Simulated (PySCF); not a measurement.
Two-component Hartree-Fock for Db⁸⁶⁺ (dubnium, charge +86)

Start: [Ar] 3d1; 3d3/2 filled at m_j = +3/2. Calculated with PySCF 2.14 in an even-tempered Gaussian basis (14 s from 38 bohr⁻², ratio 2.8; 13 p from 50 bohr⁻², ratio 2.8; 8 d from 50 bohr⁻², ratio 2.8; 3 f from 150 bohr⁻², ratio 3): generalised Hartree-Fock with the X2C-1e Hamiltonian and a Gaussian nucleus; one run each with spin-orbit coupling (SO) switched off, then screened by Boettger's factors.

```json
{"spinor shell": "1s1/2", "electrons": "2", "ε, spin-free (eV)": "-170057.0", "ε, screened SO (eV)": "-169870.3", "weight of nominal j (screened SO)": "1.000", "rms radius, screened SO (bohr)": "0.0122"}
{"spinor shell": "2s1/2", "electrons": "2", "ε, spin-free (eV)": "-40058.7", "ε, screened SO (eV)": "-39998.9", "weight of nominal j (screened SO)": "1.000", "rms radius, screened SO (bohr)": "0.0496"}
{"spinor shell": "2p1/2", "electrons": "2", "ε, spin-free (eV)": "-33231.4", "ε, screened SO (eV)": "-39059.6", "weight of nominal j (screened SO)": "1.000", "rms radius, screened SO (bohr)": "0.0409"}
{"spinor shell": "2p3/2", "electrons": "4", "ε, spin-free (eV)": "-33231.4", "ε, screened SO (eV)": "-31397.7", "weight of nominal j (screened SO)": "1.000", "rms radius, screened SO (bohr)": "0.0520"}
{"spinor shell": "3s1/2", "electrons": "2", "ε, spin-free (eV)": "-15557.6", "ε, screened SO (eV)": "-15539.4", "weight of nominal j (screened SO)": "1.000", "rms radius, screened SO (bohr)": "0.124"}
{"spinor shell": "3p1/2", "electrons": "2", "ε, spin-free (eV)": "-13609.8", "ε, screened SO (eV)": "-15165.8", "weight of nominal j (screened SO)": "1.000", "rms radius, screened SO (bohr)": "0.116"}
{"spinor shell": "3d3/2", "electrons": "1", "ε, spin-free (eV)": "-12475.1", "ε, screened SO (eV)": "-12710.2", "weight of nominal j (screened SO)": "1.000", "rms radius, screened SO (bohr)": "0.114"}
```

(1) Where does 3p3/2 lie, and what is the 3p spin-orbit splitting (screened SO)?

```tsv
quantity	spin-free	screened SO
E (hartree)	-29660.01378	-29879.99102
M_J	3/2	3/2
⟨J²⟩	3.750	3.750
⟨L²⟩	6.000	6.311
⟨S²⟩	0.750	1.061
```

Each row is a mean over spinors that exchange with the open shell spreads, by up to 43.263 eV (3p1/2).

Breit and QED terms are absent; they matter most for the inner s and p1/2 levels.

Densities and radii are taken from the X2C orbitals without a picture-change correction, which distorts them close to the nucleus.

Without spin-orbit coupling the j labels of p, d and f shells carry no meaning; the spin-free column gives the mean over the occupied spinors of each nl shell.

Results:

(1) At -13098.5 eV, 2067.3 eV above 3p1/2.
